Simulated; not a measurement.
Born–Oppenheimer molecular dynamics of ClH5N2Si (9 atoms, charge 0, multiplicity 1). It starts from a relaxed structure.

These are results of RKS revPBE-D4/6-31G* in the program, not measurements.

```yaml
ensemble: NVT, Nosé–Hoover chain
time_step: 0.5 fs
steps_asked: 166
set_temperature: 500 K
thermostat: time constant 50 fs, chain length 3
seed: 148731
```

First frame:

```xyz
9
Properties=species:S:1:pos:R:3
Si 0.040 -0.059 -0.057
Cl -0.055 -0.126 2.049
N 1.603 -0.022 -0.787
H 2.233 -0.811 -0.637
H 2.116 0.861 -0.805
H -0.595 1.251 -0.413
N -0.685 -1.556 -0.532
H -1.464 -1.925 0.012
H -0.804 -1.741 -1.528
```

(1) What does the run give?

(2) What happens to the structure?

(3) How do temperature and energy run in time?

Results:

(1) The run went to its last step.

* steps done: 166
* time covered: 83 fs
* mean temperature over the second half: 338 K
* spread of the potential energy over the second half: 10.7 meV per atom
* mean potential energy of the second half above the start: 37.0 meV per atom

The conserved energy stayed within 0.17 meV per atom of its start (net change 0.087 meV per atom), so the integration is sound. The mean temperature of the second half is 32 % below the set value. A run of 0.083 ps of so small a system gives no equilibrium averages.

(2) The same pairs are bonded in the first frame and the last. Pairs count as bonded within 1.25 times the sum of covalent radii (0.12 Å more for H–H). This is one draw of velocities; another would differ in detail.

(3) 
```tsv
time (fs)	T (K)	potential energy less start (eV)	conserved less start (meV/atom)
0	500	0.000	0.00
4	292	0.190	0.08
8	165	0.305	0.09
12	145	0.325	0.09
16	210	0.270	0.10
20	418	0.091	0.01
24	297	0.212	0.07
28	190	0.317	0.09
32	214	0.305	0.08
36	230	0.302	0.11
40	385	0.179	0.05
44	401	0.189	0.06
48	289	0.312	0.12
52	289	0.330	0.09
56	210	0.419	0.13
60	295	0.357	0.10
64	462	0.228	0.07
68	472	0.244	0.10
72	424	0.309	0.10
76	245	0.485	0.16
80	238	0.500	0.16
```

Run time: 6.9 min on 2 threads of Intel(R) Xeon(R) Platinum 8259CL CPU @ 2.50GHz (Skylake/Cascade Lake), on a shared host, peak memory 0.13 GiB.
